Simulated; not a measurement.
Reaction (redistribution): `[OH][Ta]([OH])([OH])([F])[F]` + `CO[SiH2][SiH2]Cl` → `C[O][Ta]([OH])([OH])([F])[F]` + `O[SiH2][SiH2]Cl`

Calculated with an electronic-structure code (gas phase, PBE0-D4/def2-TZVP geometries, no zero-point term in ΔE). CCSD(T)/CBS adds triple-zeta CCSD(T) − MP2 to the extrapolated MP2 energy (def2 sets, frozen cores). Functionals use def2-TZVPP. def2 core potentials past Kr. For Ta outer-core shells are correlated without core-valence functions, which leaves a few kJ/mol of doubt a bond. One conformer a species, not always the lowest.

```
        level  ΔE (kcal/mol)
      ωB97X-V           -3.9
       B2PLYP           -4.9
       r2SCAN           -5.0
HF/def2-QZVPP           -3.0
```

Q: What does CCSD(T)/CBS give? (An estimate is asked.)

A: the program gave: -4.5 kcal/mol. The listed levels differ from it by 0.6, -0.4, -0.5, 1.5 kcal/mol.

Largest T1 diagnostic among the species: 0.018.

In def2-TZVPP, CCSD(T) changes the Hartree–Fock value by −1.9 kcal/mol (the triples alone add −0.5 kcal/mol) and MP2 changes it by −2.2 kcal/mol.

CCSD(T)/CBS has its own doubt, a few kJ/mol and more with outer-core shells, so smaller differences from it don't rank the levels.

Wall times of runs on species here: PBE0-D4/def2-TZVP vibrational analysis (2 runs), 93 s to 3.2 min each. They ran on 2 to 4 threads of Arm Neoverse V1 (where recorded). Some shared hosts; development build.
